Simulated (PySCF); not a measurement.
One formula, C9H7NSi, several structures.

PySCF, CAM-B3LYP/def2-SVPD, density fitting, gas phase; each molecule at its own PBE0-D3(BJ)/def2-SVP geometry, one conformer. Singlet excitations by full TDDFT with frozen cores and triplets by Tamm–Dancoff TDDFT. 

Reference: `N#Cc1ccc2c(c1)[SiH2]C=C2`, with HOMO energy -8.29 eV, LUMO energy -1.23 eV, lowest singlet excitation 4.39 eV, lowest triplet excitation 2.90 eV, mean polarisability 136.8 au and dipole moment 5.15 D.

Changes against it:

| molecule | Δ electronic energy (kcal/mol) | Δ HOMO energy (eV) | Δ LUMO energy (eV) | Δ lowest singlet excitation (eV) | Δ lowest triplet excitation (eV) | Δ mean polarisability (au) | Δ dipole moment (D) |
| --- | --- | --- | --- | --- | --- | --- | --- |
| N#Cc1cccc2c1[SiH2]C=C2 | +0.2 | -0.04 | +0.36 | +0.05 | +0.15 | -4.7 | -0.22 |
| N#Cc1cccc2c1C=C[SiH2]2 | +0.1 | -0.04 | +0.24 | +0.15 | +0.08 | -3.1 | -0.88 |
| N#CC1=Cc2ccccc2[SiH2]1 | -2.4 | +0.03 | -0.17 | -0.19 | -0.21 | +1.6 | +0.53 |

Rows whose labels were lost:

```
row  Δ electronic energy (kcal/mol)  Δ HOMO energy (eV)  Δ LUMO energy (eV)  Δ lowest singlet excitation (eV)  Δ lowest triplet excitation (eV)  Δ mean polarisability (au)  Δ dipole moment (D)
  P                            -7.9               +0.06               +0.31                             -0.01                             +0.09                        -8.0                -0.67
  Q                            +0.6               -0.08               +0.08                             -0.02                             +0.09                        -1.1                -0.54
```

Question: Which row belongs to which of `N#C[Si@H]1C=Cc2ccccc21` and `N#Cc1ccc2c(c1)C=C[SiH2]2`?

Answer: P = `N#C[Si@H]1C=Cc2ccccc21` and Q = `N#Cc1ccc2c(c1)C=C[SiH2]2`. P and Q are told apart most clearly by the electronic energy (-7.9 against +0.6 kcal/mol).

Question: Which row has the smallest HOMO–LUMO gap and which the largest, and does the HOMO or the LUMO shift more there?

Answer: Smallest, counted from the reference: `N#CC1=Cc2ccccc2[SiH2]1`, -0.20 eV (HOMO +0.03, LUMO -0.17), the larger shift being that of the LUMO. Largest: `N#Cc1cccc2c1[SiH2]C=C2`, +0.40 eV (HOMO -0.04, LUMO +0.36), the larger shift being that of the LUMO.

Run times: 6 timed runs behind this (TDDFT CAM-B3LYP/def2-SVPD; inputs of 18 atoms) took 86 s to 3.2 min of wall time each (median 2.1 min), on one thread of Arm Neoverse N1 or Arm Neoverse V2. The hosts were shared with other jobs.
